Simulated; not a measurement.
A set of 12 reactions (ligand exchange), with CCSD(T)/CBS values in kJ/mol:

```csv
reaction,ΔE
`[F][Sc]([F])[O][SiH3]` + `NC(=O)S` → `O=C(S)N[SiH3]` + `[OH][Sc]([F])[F]`,56.5
`CN([SiH2]F)[SiH2]F` + `BO` → `BO[SiH2]F` + `CN[SiH2]F`,-28.7
`CB(S)Br` + CH₃OH → `COB(S)Br` + CH₄,-120.9
`O=C=[N][GeH]([F])[Cl]` + H–F → `[F][GeH]([F])[Cl]` + `N=C=O`,-10.3
`[O]=[Ta]([OH])([Cl])[Cl]` + H–F → `[O]=[Ta]([OH])([F])[Cl]` + HCl,-3.3
`CBO[SiH2]F` + `BC(=C)S` → `BC(=C)S[SiH2]F` + `CBO`,44.7
`[CH3][Al]([F])[GeH3]` + HCl → `[F][Al]([Cl])[GeH3]` + CH₄,-169.4
`C[SiH2]BO` + `CN[SiH3]` → `C[SiH2]N(C)[SiH3]` + `BO`,-86.0
`C[NH][AlH][Cl]` + NH₃ → `C[NH][AlH][NH2]` + HCl,84.7
`[CH3][SnH2][SiH2]O` + `[NH2][ZnH]` → `O[SiH2][NH][ZnH]` + `[CH3][SnH3]`,-73.3
`ClB1C[SiH2]1` + PH₃ → `PB1C[SiH2]1` + HCl,51.5
`F[SiH2]BC[SiH3]` + `O[SiH2]O` → `O[SiH2]O[SiH2]F` + `BC[SiH3]`,-148.9
```

Computed with an electronic-structure code on PBE0-D4/def2-TZVP structures; ΔE is electronic, products minus reactants. CCSD(T)/CBS adds triple-zeta CCSD(T) − MP2 to the extrapolated MP2 energy (def2 sets, frozen cores). This one scheme is used for every species. DFT in def2-TZVPP. B3LYP here is the variant with VWN-RPA as its local correlation; programs differ in this. Elements past krypton have def2 core potentials. For Br, Ge, Sc, Sn, Ta outer-core shells are correlated without core-valence functions, which leaves a few kJ/mol of doubt a bond. Scalar relativity is left out up to krypton. Each species was taken in one conformer, which may not be the lowest.

Question: Give the mean, mean absolute and largest difference (level minus CCSD(T)/CBS, kJ/mol) for: PBE0-D4, B3LYP-D4, ωB97X-V, ωB97M-V, B2PLYP, PBE, B3LYP, HF/def2-TZVPP, MP2/def2-TZVPP, CCSD(T)/def2-TZVPP, MP2/def2-QZVPP, SCS-MP2/def2-QZVPP, HF/CBS(def2), MP2/CBS(def2). (Estimate.)

Answer: Computed: 
```json
{"level": "PBE0-D4", "mean": "1.9", "mean absolute": "6.2", "largest": "16.2"}
{"level": "B3LYP-D4", "mean": "-1.6", "mean absolute": "3.3", "largest": "-10.7"}
{"level": "ωB97X-V", "mean": "-1.8", "mean absolute": "4.0", "largest": "-15.3"}
{"level": "ωB97M-V", "mean": "-2.2", "mean absolute": "3.7", "largest": "-11.7"}
{"level": "B2PLYP", "mean": "-1.8", "mean absolute": "4.6", "largest": "-11.1"}
{"level": "PBE", "mean": "3.3", "mean absolute": "10.8", "largest": "25.7"}
{"level": "B3LYP", "mean": "-0.9", "mean absolute": "7.2", "largest": "-17.7"}
{"level": "HF/def2-TZVPP", "mean": "-4.9", "mean absolute": "14.6", "largest": "-29.0"}
{"level": "MP2/def2-TZVPP", "mean": "-1.3", "mean absolute": "4.1", "largest": "-9.3"}
{"level": "CCSD(T)/def2-TZVPP", "mean": "-0.9", "mean absolute": "2.2", "largest": "-7.1"}
{"level": "MP2/def2-QZVPP", "mean": "-1.0", "mean absolute": "3.9", "largest": "-10.0"}
{"level": "SCS-MP2/def2-QZVPP", "mean": "-1.9", "mean absolute": "4.1", "largest": "-11.0"}
{"level": "HF/CBS(def2)", "mean": "-5.5", "mean absolute": "15.6", "largest": "-32.3"}
{"level": "MP2/CBS(def2)", "mean": "-0.4", "mean absolute": "4.0", "largest": "11.4"}
```

The largest T1 diagnostic in the set is 0.020, for `[O]=[Ta]([OH])([F])[Cl]` (customary mark 0.02).

CCSD(T)/CBS is a level of theory with its own doubt, and the functionals carry their triple-zeta basis error, so these figures describe this set and don't rank the functionals.

Wall-clock times of runs on species here (2 to 16 atoms): PBE0-D4/def2-TZVPP single point (42 runs), 0.15 to 11 s each on 2 to 4 threads, plus one NVIDIA H100 GPU for 2 of the runs; B97M-V/def2-TZVPP single point (35 runs), 0.45 to 25 s each on 2 to 4 threads, plus one NVIDIA H100 GPU for one of the runs; CCSD(T)/def2-QZVPP single point (9 runs), 0.75 to 87 s each on 2 threads, plus one NVIDIA H100 GPU for one of the runs; wB97M-V/def2-TZVPP single point (42 runs), 0.55 to 29 s each on 2 to 4 threads, plus one NVIDIA H100 GPU for 2 of the runs; PBE0-D4/def2-TZVP relaxation (42 runs), 0.65 s to 2.1 min each on 2 to 4 threads, plus one NVIDIA H100 GPU for 4 of the runs; PBE0-D4/def2-TZVP vibrational analysis (35 runs), 1.2 s to 4.9 min each on 2 to 4 threads, plus one NVIDIA H100 GPU for 3 of the runs. They ran on various AMD EPYC, Arm Neoverse and Intel Xeon processors (where recorded). Some hosts and some GPUs were shared, so the times are rough. The program was a development build.
